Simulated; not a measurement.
The numbers below are computed, except where a source is named.
All-electron atom: Bi I in [Hg] 6p3 (the NIST ground configuration).

Level of theory: non-relativistic Kohn-Sham, PBE, spin-polarised, spherical densities, point nucleus; open shells are filled with parallel spins first (spin-orbit coupling, left out, can overturn this in heavy ions); relativity is left out, which matters for an element this heavy (a radial shooting solver on a logarithmic mesh with Libxc functionals).

Energy parts (eV):
part                       energy
total                  -546930.14
kinetic                 546805.01
electron-nucleus      -1301119.85
Hartree                 217450.46
exchange-correlation    -10065.75

Orbitals (lengths in bohr, moments of r in powers of bohr; r(max) is where P^2 peaks):
orbital,occ.,eigenvalue (eV),r(max)
1s up,1,-81022.55,0.01210
1s down,1,-81022.52,0.01210
2s up,1,-13692.77,0.06568
2s down,1,-13692.76,0.06568
2p up,3,-13192.62,0.05091
2p down,3,-13192.60,0.05091
3s up,1,-3283.383,0.1788
3s down,1,-3283.366,0.1788
3p up,3,-3044.730,0.1680
3p down,3,-3044.707,0.1680
3d up,5,-2599.276,0.1316
3d down,5,-2599.256,0.1316
4s up,1,-737.6178,0.3961
4s down,1,-737.5829,0.3961
4p up,3,-632.2804,0.3943
4p down,3,-632.2425,0.3943
4d up,5,-437.5942,0.3847
4d down,5,-437.5539,0.3847
4f up,7,-173.1008,0.3376
4f down,7,-173.0562,0.3376
5s up,1,-125.3194,0.8562
5s down,1,-125.2158,0.8564
5p up,3,-89.4083,0.8981
5p down,3,-89.2957,0.8982
5d up,5,-30.8059,1.026
5d down,5,-30.5450,1.026
6s up,1,-11.9215,2.135
6s down,1,-10.2342,2.097
6p up,3,-5.3391,2.549
6p down,0,-3.5686,2.525

The highest occupied level is 6p up at -5.339 eV. The spin density at the nucleus is -1.555 e/bohr^3 (1s -0.091, 2s 0.018, 3s 0.028, 4s -0.004, 5s 0.055, 6s -1.560). Virial ratio -V/T = 2.00023. Summed over all electrons, <r^2> = 79.08 bohr^2, which gives a Langevin (diamagnetic) susceptibility term of -62.6 x 10^-6 cm^3/mol. The electron density at the nucleus is 4.111e+05 e/bohr^3.

The run behind this took 0.36 s on one thread (processor not recorded).
